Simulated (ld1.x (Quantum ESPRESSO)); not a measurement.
**Building the ultrasoft potential for Mn (Z = 25) (PBE, scalar-relativistic).**

Mn (Z = 25), ultrasoft, made with ld1.x (Quantum ESPRESSO) 7.5 (PBE, scalar-relativistic). Core [Ne], reference 3s2 3p6 3d5.5 4s1.5 4p0. Waves: 3s (bound): rcut 1.50, rcutus 1.70 bohr; 4s (bound): rcut 1.50, rcutus 1.70 bohr; 3p (bound): rcut 1.25, rcutus 1.45 bohr; 4p (bound, empty): rcut 1.25, rcutus 1.45 bohr; 3d (bound): rcut 1.05, rcutus 1.45 bohr; 3d channel at 0.5 Ry: rcut 1.05, rcutus 1.45 bohr. Local part: all-electron potential smoothed inside 1.45 bohr (lloc = -1). Core correction: Bessel-smoothed model core inside 1.15 bohr. Augmentation charge: PSQ, inside the norm-conserving radii.

All-electron outer shells of the reference configuration (PBE, scalar-relativistic, ld1.x):

```
shell  level (eV)  outermost node (bohr)  outermost maximum (bohr)
   2s     -741.31                   0.08                      0.23
   2p     -627.58                      –                      0.19
   3s      -83.54                   0.34                      0.74
   3p      -52.34                   0.31                      0.75
   3d       -4.89                      –                      0.77
   4s       -4.58                   1.06                      2.57
   4p       -1.13                   1.17                      3.60
```

Question: Does the generator finish with these settings?

Answer: Yes, a potential is produced and its reference levels are reproduced.

Question: Is the overlap operator S = 1 + Σ q|β⟩⟨β| positive definite (Bessel basis up to 400 Ry)?

Answer: No: its lowest eigenvalue is -0.067, in the s channel, so the generalised eigenproblem breaks down once the basis is large enough.

Question: Tests: 3s2 3p6 3d5 4s2 4p0; 3s2 3p6 3d5 4s1 4p0; 3s2 3p6 3d5 4s0 4p0; 3s2 3p5 3d5 4s2 4p0; 3s2 3p6 3d4 4s2 4p0; 3s2 3p6 3d5 4s0 4p2; 3s2 3p6 3d5 4s1 4p1. Which has the largest error in its energy relative to the reference configuration, and how large is it?

Answer: 3s2 3p5 3d5 4s2 4p0, with +46 meV (all-electron minus pseudo) on +62.46 eV.

The ghost test of this file was not conclusive. Its overlap operator is not positive definite in a basis up to 400 Ry (lowest eigenvalue s -0.07), so the file is unfit for use: the generalised eigenproblem breaks down once the basis is large enough, and its test numbers describe a broken file.

The run behind this took 1.8 s of wall time on one thread (processor not recorded).
